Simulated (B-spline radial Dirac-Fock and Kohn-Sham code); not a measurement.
3d3/2 emission of Md³⁺

System: Md³⁺, [Rn] 5f12, inside a Watson sphere of charge -3 and radius 2.4 Å (a model of the Madelung potential; inside it an electron's potential energy is raised by 18.0 eV).

Input file task.json (cfg lists n, l and occupation; rrms is the nuclear radius in fm):

```json
{"items": [{
  "Z": 101,
  "q": 3,
  "cfg": [[1, 0, 2], [2, 0, 2], [2, 1, 6], [3, 0, 2], [3, 1, 6], [3, 2, 10], [4, 0, 2], [4, 1, 6], [4, 2, 10], [4, 3, 14], [5, 0, 2], [5, 1, 6], [5, 2, 10], [5, 3, 12], [6, 0, 2], [6, 1, 6]],
  "A": 258,
  "rrms": 5.8921,
  "watson": [-3, 2.4],
  "do": ["binding", "quiet", "decay"],
  "holes": ["K", "L1", "L2", "L3", "M1", "M2", "M3", "M4", "M5", "N1", "N2", "N3", "N4", "N5", "N6", "N7"]
}]}
```

Command: `python xray_run.py task.json out`

Calculated with a radial atomic solver, using independent-particle rates on relativistic LDA orbitals of the hole state (multipoles up to L = 3, Coulomb Auger matrix elements, transition energies from Dirac-Fock).

```csv
line,multipole,energy (eV),width (meV),share (%)
M4-N2,E1,3065.3,13.4,3.92
M4-N3,E1,3463.0,1.01,0.297
M4-N6,E1,–,293,85.7
M4-O2,E1,4502.5,3.31,0.970
M4-O3,E1,4604.5,0.254,0.0744
M4-P2,E1,4856.7,0.582,0.170
M4-O6,E1,4887.6,30.1,8.80
```

The listed lines hold 99.9 % of the radiative rate. A dash stands for an energy that rests on an unreliable hole state. The radiative width is 0.341 eV in the length form and 0.344 eV in the velocity form; the two differ because the transition energies are not eigenvalue differences of the potential that gave the orbitals.
